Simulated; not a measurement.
Polarisabilities and homonuclear dispersion coefficients (atomic units). Level of theory: scalar-relativistic Kohn-Sham, exchange-only LDA, spin-polarised, spherical densities, finite nucleus; open shells are filled with parallel spins first (spin-orbit coupling, left out, can overturn this in heavy ions); Fermi nuclear charge, rms radius of each element as measured or else 0.836 A^(1/3) + 0.57 fm (a radial shooting solver on a logarithmic mesh with Libxc functionals). Response by self-consistent Sternheimer equations with the Hartree and adiabatic exchange-only LDA kernel, the relativistic mass of each level held fixed and spin-orbit coupling left out. For heavy and open-shell atoms this level of theory can miss by tens of per cent. "Uncoupled" leaves out the induced potential. Quadrupole and octupole values are given only where no p, d or f shell is open.

\begin{tabular}{lrrrrrrrr}
species & configuration & alpha1 (bohr^3) & alpha1, uncoupled & alpha2 (bohr^5) & alpha3 (bohr^7) & C6 & C8 & recommended alpha1 \\ \hline
Hg & [Hg] & 36.20 & 74.13 & 290.3 & 5114 & 355.7 & 14700 & 33.91 +/- 0.34 \\
Pr2+ & [Xe] 4f3 & 19.79 & 66.47 & - & - & 74.22 & - & - \\
O+ & [He] 2s2 2p3 & 2.780 & 3.507 & - & - & 5.532 & - & - \\
Sm2+ & [Xe] 4f6 & 11.12 & 25.71 & - & - & 59.93 & - & - \\
Cu+ & [Ar] 3d10 & 8.906 & 12.46 & 90.50 & 403.3 & 30.72 & 704.4 & - \\
Ba & [Xe] 6s2 & 264.2 & 521.9 & 9559 & 314400 & 5102 & 868800 & 272 +/- 10 \\
Ar+ & [Ne] 3s2 3p5 & 7.332 & 11.49 & - & - & 33.53 & - & - \\
Re+ & [Xe] 4f14 5d5 6s1 & 30.35 & 52.97 & - & - & 259.9 & - & - \\
\end{tabular}

Recommended values: Schwerdtfeger and Nagle, table of static dipole polarisabilities (2023 update), measured or computed.

Cost: 8 timed runs behind this needed 0.44 to 8.7 s of wall time each (median 2.7 s), on one thread (processor not recorded).
